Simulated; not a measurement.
Values are calculated unless marked as measured or tabulated.
Task: Code: a radial shooting solver on a logarithmic mesh with Libxc functionals. Model: scalar-relativistic Kohn-Sham, BLYP, spin-polarised, spherical densities, point nucleus; open shells are filled with parallel spins first (spin-orbit coupling, left out, can overturn this in heavy ions). Each species is in its NIST ground configuration. Rank Sg, Db, Hs, Bh, Rf by radius at which the density is 0.001 e/bohr^3 (bohr), largest first.

Result: Rf 4.97, Db 4.89, Sg 4.80, Bh 4.71, Hs 4.63.

Time and hardware: 10 timed runs behind this took 0.52 to 0.58 s of wall time each (median 0.55 s), on one thread (processor not recorded).
